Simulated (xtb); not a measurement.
A geometry relaxed with xtb with GFN2-xTB, charge 0, multiplicity 1:

```xyz
8

C      1.5554     0.1466     0.1277
C      0.3580    -0.2892    -0.1074
C     -0.8512    -0.6924    -0.3275
Se    -2.4269     0.3496     0.0445
H      2.0485    -0.0308     1.0706
H      2.1220     0.6792    -0.6200
H     -1.0975    -1.6577    -0.7439
H     -1.7084     1.4946     0.5560
```

Task: Write the SMILES and the bond lengths and angles.

Result: `C=C=C[SeH]`
Bonds (Å): C1–C2 1.296, C1–H5 1.079, C1–H6 1.079, C2–C3 1.293, C3–Se4 1.925, C3–H7 1.080, Se4–H8 1.445. Bond angles (°): C2–C1–H5 121.7, C2–C1–H6 121.7, H5–C1–H6 116.5, C1–C2–C3 178.3, C2–C3–Se4 124.3, C2–C3–H7 123.9, Se4–C3–H7 111.8, C3–Se4–H8 95.2.
